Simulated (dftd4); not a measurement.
Br4Zr (SMILES [Br][Zr]([Br])([Br])[Br]), singlet, geometry from GFN2-xTB (such geometries of metal compounds can be far from the true shape).

Here is a job for dftd4.
```
$ dftd4 mol.xyz --func revpbe --charge 0 --json dftd4.json --noedisp --property

# file mol.xyz
5

Zr     0.00000000     0.00000000     0.00000000
Br     1.95511769    -0.53272077    -1.43766626
Br     0.75325476     0.28348401     2.35061799
Br    -1.05976936     2.10397017    -0.78953105
Br    -1.64860309    -1.85473341    -0.12342069
```

Question: Predict the dispersion energy from D4 for revpbe run with dftd4 4.2.0.

Answer: -10.95 kcal/mol

Question: Give the partial charges in atom order at the level D4 for revpbe.

Answer: Zr1 1.17, Br2 -0.29, Br3 -0.29, Br4 -0.29, Br5 -0.29
